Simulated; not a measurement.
Results of a calculation; reference values are marked as such.
All-electron atom: Ga III in [Ar] 3d10 4s1.

Code: a radial shooting solver on a logarithmic mesh with Libxc functionals. Model: Dirac Kohn-Sham, OLYP, spin-unpolarised, spherical densities, finite nucleus; Fermi nuclear charge, rms radius 3.9973 fm.

Energy parts (hartree):
part                       energy
total                 -1943.87967
kinetic                1982.52675
electron-nucleus      -4669.23046
Hartree                 818.84661
exchange-correlation    -76.02257

Orbitals (lengths in bohr, moments of r in powers of bohr; <r^-3> diverges for s and p1/2; r(90%) holds 90 % of the orbital's charge):
orbital  occ.  eigenvalue (hartree)  r(90%)       <r^4>  <r^-3>
1s1/2       2             -376.5335  0.0869  0.00002601       -
2s1/2       2             -47.15819   0.337    0.005425       -
2p1/2       2             -41.84127   0.308    0.003838       -
2p3/2       4             -40.82494   0.313    0.004081   860.7
3s1/2       2              -6.20117   0.976      0.3896       -
3p1/2       2              -4.48030    1.03      0.4940       -
3p3/2       4              -4.34717    1.05      0.5262   113.6
3d3/2       4              -1.46387    1.35       1.621   12.13
3d5/2       6              -1.44658    1.36       1.670   11.80
4s1/2       1              -0.93930    3.14       40.78       -
4p1/2       0              -0.64664    3.89       94.31       -
4p3/2       0              -0.63851    3.94       98.74   7.003

The highest occupied level is 4s1/2 at -25.560 eV. Summed over all electrons, <r^2> = 17.78 bohr^2, which gives a Langevin (diamagnetic) susceptibility term of -14.1 x 10^-6 cm^3/mol.

Run time: the calculation behind this needed 0.09 s of wall time on one thread (processor not recorded).
